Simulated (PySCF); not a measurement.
PySCF input file for C₂H₃O₃, SMILES COC([O])=O (connectivity only; charge and spin as stated), charge -1, multiplicity 1, PBE/def2-SVPD. Coordinates come from a B3LYP-D3(BJ)/def2-SVPD optimisation. The multiplicity is an assumed one; other spin states were not compared. The isomer is the one that the SMILES or the coordinates give; other isomers of the formula were not compared.

```python
import numpy as np
from pyscf import gto, scf, dft, lo
from pyscf.data import radii
from pyscf.prop.polarizability import rks as pol

mol = gto.M(
    atom='''
    C    -0.03389039   -1.75844860    0.00000000
    O    -0.74320716   -0.54735406   -0.00000000
    C     0.06177884    0.65905526    0.00000000
    O    -0.62673564    1.68622328    0.00000000
    O     1.29282383    0.47186189   -0.00000000
    H     0.61518800   -1.85986631   -0.88782230
    H     0.61518801   -1.85986630    0.88782230
    H    -0.78075486   -2.56975623   -0.00000000
    ''',
    basis='def2-SVPD',
    charge=-1,
    spin=0,
    symmetry=True,
    max_memory=1600,
    verbose=4,
)
mf = dft.RKS(mol, xc='pbe').density_fit(auxbasis='def2-universal-jkfit')
mf.grids.level = 3
mf.conv_tol = 1e-10
mf.max_cycle = 100
mf.kernel()
mf.analyze()

# [left out here: the lines that compute and print the populations, bond orders and multipoles]
```

It prints:

```
PySCF version 2.14.0

[INPUT] verbose = 4
[INPUT] num. atoms = 8
[INPUT] num. electrons = 40
[INPUT] charge = -1
[INPUT] spin (= nelec alpha-beta = 2S) = 0
[INPUT] symmetry True subgroup None
[INPUT] Mole.unit = angstrom
[INPUT] Symbol           X                Y                Z      unit          X                Y                Z       unit  Magmom
[INPUT]  1 C     -0.033890390000  -1.758448600000   0.000000000000 AA   -0.064043555355  -3.322986258125   0.000000000000 Bohr   0.0
[INPUT]  2 O     -0.743207160000  -0.547354060000   0.000000000000 AA   -1.404457986216  -1.034349266569   0.000000000000 Bohr   0.0
[INPUT]  3 C      0.061778840000   0.659055260000   0.000000000000 AA    0.116745087893   1.245433942354   0.000000000000 Bohr   0.0
[INPUT]  4 O     -0.626735640000   1.686223280000   0.000000000000 AA   -1.184358712104   3.186500184066   0.000000000000 Bohr   0.0
[INPUT]  5 O      1.292823830000   0.471861890000   0.000000000000 AA    2.443082966011   0.891689740720   0.000000000000 Bohr   0.0
[INPUT]  6 H      0.615188000000  -1.859866310000  -0.887822300000 AA    1.162536835119  -3.514637954205  -1.677740994281 Bohr   0.0
[INPUT]  7 H      0.615188010000  -1.859866300000   0.887822300000 AA    1.162536854016  -3.514637935308   1.677740994281 Bohr   0.0
[INPUT]  8 H     -0.780754860000  -2.569756230000   0.000000000000 AA   -1.475412855823  -4.856135481595   0.000000000000 Bohr   0.0

nuclear repulsion = 172.962855603046
point group symmetry = Cs
symmetry origin: [4.36090638e-09 2.27738056e-17 0.00000000e+00]
symmetry axis x: [ 1.00000000e+00 -1.47231440e-09  4.27820643e-10]
symmetry axis y: [-1.47231440e-09 -1.00000000e+00 -1.47898413e-10]
symmetry axis z: [-4.27820643e-10 -1.47898475e-10  1.00000000e+00]
num. orbitals of irrep A' = 90
num. orbitals of irrep A" = 43
number of shells = 55
number of NR pGTOs = 189
number of NR cGTOs = 133
basis = def2-SVPD
ecp = {}


[settings echo left out]
init E= -303.65637229854
[...]
MO #50 (A' #36), energy= 0.555949228262015 occ= 0
MO #51 (A" #15), energy= 0.566849511188636 occ= 0
MO #52 (A' #37), energy= 0.576404791856991 occ= 0
MO #53 (A' #38), energy= 0.58728009894773 occ= 0
MO #54 (A' #39), energy= 0.609964319687978 occ= 0
MO #55 (A' #40), energy= 0.635921019338248 occ= 0
MO #56 (A" #16), energy= 0.639040757298391 occ= 0
MO #57 (A" #17), energy= 0.655086556170886 occ= 0
MO #58 (A' #41), energy= 0.658294612410651 occ= 0
MO #59 (A' #42), energy= 0.671395566073492 occ= 0
MO #60 (A' #43), energy= 0.674239793360774 occ= 0
MO #61 (A' #44), energy= 0.702197187873392 occ= 0
MO #62 (A' #45), energy= 0.734990935795354 occ= 0
MO #63 (A" #18), energy= 0.740539230419615 occ= 0
MO #64 (A" #19), energy= 0.743253324981592 occ= 0
MO #65 (A' #46), energy= 0.786930483649049 occ= 0
MO #66 (A' #47), energy= 0.795485813402212 occ= 0
MO #67 (A" #20), energy= 0.81587434764828 occ= 0
MO #68 (A' #48), energy= 0.832214129237149 occ= 0
MO #69 (A" #21), energy= 0.835576508086217 occ= 0
MO #70 (A' #49), energy= 0.84150604500233 occ= 0
MO #71 (A" #22), energy= 0.845361535604064 occ= 0
MO #72 (A' #50), energy= 0.858083616994843 occ= 0
MO #73 (A' #51), energy= 0.873525668495346 occ= 0
MO #74 (A" #23), energy= 0.881017320400097 occ= 0
MO #75 (A' #52), energy= 0.919201064295143 occ= 0
MO #76 (A" #24), energy= 0.944381970744724 occ= 0
MO #77 (A' #53), energy= 0.965321054065688 occ= 0
MO #78 (A' #54), energy= 1.02940112213351 occ= 0
MO #79 (A' #55), energy= 1.06621334970624 occ= 0
MO #80 (A" #25), energy= 1.08018780878331 occ= 0
MO #81 (A' #56), energy= 1.11089978018769 occ= 0
MO #82 (A' #57), energy= 1.12923046443573 occ= 0
MO #83 (A" #26), energy= 1.14087534216935 occ= 0
MO #84 (A' #58), energy= 1.20637870807713 occ= 0
MO #85 (A' #59), energy= 1.23907004985185 occ= 0
MO #86 (A' #60), energy= 1.34125238832206 occ= 0
MO #87 (A' #61), energy= 1.39965827476793 occ= 0
MO #88 (A" #27), energy= 1.57033498741093 occ= 0
MO #89 (A' #62), energy= 1.60756109357242 occ= 0
MO #90 (A" #28), energy= 1.6080449276121 occ= 0
MO #91 (A' #63), energy= 1.63864687688925 occ= 0
MO #92 (A' #64), energy= 1.66548962254617 occ= 0
MO #93 (A" #29), energy= 1.66612192386031 occ= 0
MO #94 (A" #30), energy= 1.71455901427679 occ= 0
MO #95 (A' #65), energy= 1.75306866843904 occ= 0
MO #96 (A" #31), energy= 1.75568299004251 occ= 0
MO #97 (A' #66), energy= 1.78815961713318 occ= 0
MO #98 (A' #67), energy= 1.87363159905628 occ= 0
MO #99 (A' #68), energy= 1.93014307225881 occ= 0
MO #100 (A" #32), energy= 1.98122195852778 occ= 0
MO #101 (A' #69), energy= 1.98282640412126 occ= 0
MO #102 (A' #70), energy= 2.03406819208481 occ= 0
MO #103 (A" #33), energy= 2.05175490336253 occ= 0
MO #104 (A' #71), energy= 2.087356192768 occ= 0
MO #105 (A" #34), energy= 2.10893108467106 occ= 0
MO #106 (A' #72), energy= 2.1164705330267 occ= 0
MO #107 (A' #73), energy= 2.1421681070438 occ= 0
MO #108 (A" #35), energy= 2.15223751419393 occ= 0
MO #109 (A' #74), energy= 2.17648299286015 occ= 0
MO #110 (A' #75), energy= 2.323192062552 occ= 0
MO #111 (A' #76), energy= 2.37691519271258 occ= 0
MO #112 (A' #77), energy= 2.41946491487408 occ= 0
MO #113 (A' #78), energy= 2.45766130981295 occ= 0
MO #114 (A" #36), energy= 2.52314466927969 occ= 0
MO #115 (A' #79), energy= 2.59674838817604 occ= 0
MO #116 (A' #80), energy= 2.82120645602941 occ= 0
MO #117 (A" #37), energy= 2.94779007468324 occ= 0
MO #118 (A' #81), energy= 2.96760962570863 occ= 0
MO #119 (A" #38), energy= 2.98587487828542 occ= 0
MO #120 (A' #82), energy= 2.99836926381685 occ= 0
MO #121 (A" #39), energy= 3.01730553243035 occ= 0
MO #122 (A' #83), energy= 3.05946154390467 occ= 0
MO #123 (A" #40), energy= 3.08596767125203 occ= 0
MO #124 (A" #41), energy= 3.1325528514458 occ= 0
MO #125 (A' #84), energy= 3.19962179826405 occ= 0
MO #126 (A" #42), energy= 3.23651153906826 occ= 0
MO #127 (A' #85), energy= 3.34122129492533 occ= 0
MO #128 (A' #86), energy= 3.3769569617342 occ= 0
MO #129 (A" #43), energy= 3.4407150024031 occ= 0
MO #130 (A' #87), energy= 3.58911882838252 occ= 0
MO #131 (A' #88), energy= 3.69983097319356 occ= 0
MO #132 (A' #89), energy= 3.82335878298757 occ= 0
MO #133 (A' #90), energy= 4.02485050478285 occ= 0
 ** Mulliken pop on meta-lowdin orthogonal AOs  **
 ** Mulliken pop  **
pop of  0 C 1s            1.99983
pop of  0 C 2s            1.00221
pop of  0 C 3s            0.00616
pop of  0 C 4s            0.00156
pop of  0 C 2px           1.04373
pop of  0 C 2py           0.89083
pop of  0 C 2pz           1.12955
pop of  0 C 3px           0.00651
pop of  0 C 3py           0.00565
pop of  0 C 3pz           0.00427
pop of  0 C 3dxy          0.00314
pop of  0 C 3dyz          0.00410
pop of  0 C 3dz^2         0.00108
pop of  0 C 3dxz          0.00142
pop of  0 C 3dx2-y2       0.00235
pop of  0 C 4dxy          0.00217
pop of  0 C 4dyz          0.00117
pop of  0 C 4dz^2         0.00109
pop of  0 C 4dxz          0.00110
pop of  0 C 4dx2-y2       0.00062
pop of  1 O 1s            1.99992
pop of  1 O 2s            1.64021
pop of  1 O 3s            0.00658
pop of  1 O 4s            0.00211
pop of  1 O 2px           1.66792
pop of  1 O 2py           1.23869
pop of  1 O 2pz           1.82902
pop of  1 O 3px           0.00537
pop of  1 O 3py           0.00575
pop of  1 O 3pz           0.00468
pop of  1 O 4px           0.00071
pop of  1 O 4py           0.00140
pop of  1 O 4pz           0.00079
pop of  1 O 3dxy          0.00291
pop of  1 O 3dyz          0.00017
pop of  1 O 3dz^2         0.00197
pop of  1 O 3dxz          0.00170
pop of  1 O 3dx2-y2       0.00158
pop of  1 O 4dxy          0.00122
pop of  1 O 4dyz          0.00049
pop of  1 O 4dz^2         0.00099
pop of  1 O 4dxz          0.00054
pop of  1 O 4dx2-y2       0.00156
pop of  2 C 1s            1.99983
pop of  2 C 2s            0.79798
pop of  2 C 3s            0.01417
pop of  2 C 4s            0.00150
pop of  2 C 2px           0.83871
pop of  2 C 2py           0.82912
pop of  2 C 2pz           0.89080
pop of  2 C 3px           0.01893
pop of  2 C 3py           0.01285
pop of  2 C 3pz           0.00312
pop of  2 C 3dxy          0.00804
pop of  2 C 3dyz          0.00608
pop of  2 C 3dz^2         0.00157
pop of  2 C 3dxz          0.00898
pop of  2 C 3dx2-y2       0.00754
pop of  2 C 4dxy          0.00063
pop of  2 C 4dyz          0.00054
pop of  2 C 4dz^2         0.00017
pop of  2 C 4dxz          0.00035
pop of  2 C 4dx2-y2       0.00125
pop of  3 O 1s            1.99991
pop of  3 O 2s            1.68920
pop of  3 O 3s            0.01413
pop of  3 O 4s            0.00230
pop of  3 O 2px           1.72029
pop of  3 O 2py           1.57239
pop of  3 O 2pz           1.58303
pop of  3 O 3px           0.01005
pop of  3 O 3py           0.00493
pop of  3 O 3pz           0.00576
pop of  3 O 4px           0.00128
pop of  3 O 4py           0.00120
pop of  3 O 4pz           0.00005
pop of  3 O 3dxy          0.00448
pop of  3 O 3dyz          0.00142
pop of  3 O 3dz^2         0.00180
pop of  3 O 3dxz          0.00059
pop of  3 O 3dx2-y2       0.00204
pop of  3 O 4dxy          0.00059
pop of  3 O 4dyz          0.00030
pop of  3 O 4dz^2         0.00043
pop of  3 O 4dxz          0.00037
pop of  3 O 4dx2-y2       0.00118
pop of  4 O 1s            1.99992
pop of  4 O 2s            1.69662
pop of  4 O 3s            0.01264
pop of  4 O 4s            0.00239
pop of  4 O 2px           1.48187
pop of  4 O 2py           1.81604
pop of  4 O 2pz           1.59390
pop of  4 O 3px           0.00253
pop of  4 O 3py           0.01108
pop of  4 O 3pz           0.00625
pop of  4 O 4px           0.00218
pop of  4 O 4py           0.00072
pop of  4 O 4pz           0.00010
pop of  4 O 3dxy          0.00168
pop of  4 O 3dyz          0.00014
pop of  4 O 3dz^2         0.00184
pop of  4 O 3dxz          0.00187
pop of  4 O 3dx2-y2       0.00411
pop of  4 O 4dxy          0.00092
pop of  4 O 4dyz          0.00045
pop of  4 O 4dz^2         0.00056
pop of  4 O 4dxz          0.00019
pop of  4 O 4dx2-y2       0.00047
pop of  5 H 1s            0.91242
pop of  5 H 2s            0.00654
pop of  5 H 2px           0.00087
pop of  5 H 2py           0.00141
pop of  5 H 2pz           0.00044
pop of  5 H 3px           0.00084
pop of  5 H 3py           0.00122
pop of  5 H 3pz           0.00071
pop of  6 H 1s            0.91242
pop of  6 H 2s            0.00654
pop of  6 H 2px           0.00087
pop of  6 H 2py           0.00141
pop of  6 H 2pz           0.00044
pop of  6 H 3px           0.00084
pop of  6 H 3py           0.00122
pop of  6 H 3pz           0.00071
pop of  7 H 1s            0.91839
pop of  7 H 2s            0.00559
pop of  7 H 2px           0.00065
pop of  7 H 2py           0.00103
pop of  7 H 2pz           0.00026
pop of  7 H 3px           0.00046
pop of  7 H 3py           0.00127
pop of  7 H 3pz           0.00029
 [note: PySCF takes these on meta-Lowdin orbitals]
 ** Mulliken atomic charges  **
charge of    0C =     -0.10852
charge of    1O =     -0.41628
charge of    2C =      0.55785
charge of    3O =     -0.61775
charge of    4O =     -0.63845
charge of    5H =      0.07555
charge of    6H =      0.07555
charge of    7H =      0.07207

WARN: System has nonzero charge -1; the dipole moment is origin-dependent.
Location of origin: [0. 0. 0.]

Dipole moment(X, Y, Z, Debye): -0.31210, -4.54494,  0.00000
Mulliken charges [ 0.6763 -0.7241  0.8206 -0.723  -0.7235 -0.0064 -0.0064 -0.3135] spin [0. 0. 0. 0. 0. 0. 0. 0.]
lowdin charges [ 0.1516 -0.3583 -0.2438 -0.2562 -0.2604 -0.0074 -0.0074 -0.0181] spin [0. 0. 0. 0. 0. 0. 0. 0.]
meta_lowdin charges [-0.1085 -0.4163  0.5578 -0.6177 -0.6385  0.0755  0.0755  0.0721] spin [0. 0. 0. 0. 0. 0. 0. 0.]
IAO charges [-0.1969 -0.4336  0.5791 -0.6307 -0.652   0.1123  0.1123  0.1095] spin [0. 0. 0. 0. 0. 0. 0. 0.]
bond order C1-O2: Mayer 0.987, Wiberg (Lowdin) 1.700
bond order C1-C3: Mayer 0.106, Wiberg (Lowdin) 0.192
bond order O2-C3: Mayer 0.637, Wiberg (Lowdin) 1.317
bond order O2-O4: Mayer 0.078, Wiberg (Lowdin) 0.470
bond order C3-O4: Mayer 1.456, Wiberg (Lowdin) 2.366
bond order C1-O5: Mayer 0.050, Wiberg (Lowdin) 0.169
bond order O2-O5: Mayer 0.071, Wiberg (Lowdin) 0.429
bond order C3-O5: Mayer 1.366, Wiberg (Lowdin) 2.283
bond order O4-O5: Mayer 0.178, Wiberg (Lowdin) 0.546
bond order C1-H6: Mayer 0.891, Wiberg (Lowdin) 0.859
bond order O2-H6: Mayer 0.055, Wiberg (Lowdin) 0.198
bond order C1-H7: Mayer 0.891, Wiberg (Lowdin) 0.859
bond order O2-H7: Mayer 0.055, Wiberg (Lowdin) 0.198
bond order H6-H7: Mayer 0.049, Wiberg (Lowdin) 0.143
bond order C1-H8: Mayer 1.006, Wiberg (Lowdin) 0.887
bond order O2-H8: Mayer 0.100, Wiberg (Lowdin) 0.217
bond order H6-H8: Mayer 0.020, Wiberg (Lowdin) 0.143
bond order H7-H8: Mayer 0.020, Wiberg (Lowdin) 0.143
dipole / D [-0.3121 -4.5449  0.    ] traceless quadrupole (Buckingham) / D A [[-4.5045  1.2646  0.    ]
 [ 1.2646 -5.3533 -0.    ]
 [ 0.     -0.      9.8578]]
ESP charges [-0.0667 -0.4749  1.0649 -0.8431 -0.7988  0.047   0.047   0.0245]
Isotropic polarizability 50.2203981253
Polarizability anisotropy 22.2607177832
 [note: in bohr^3; this anisotropy is taken from the diagonal elements alone and leaves out the xy element, -1.85, so it lies slightly below the rotation-invariant value]
```

The run converged.
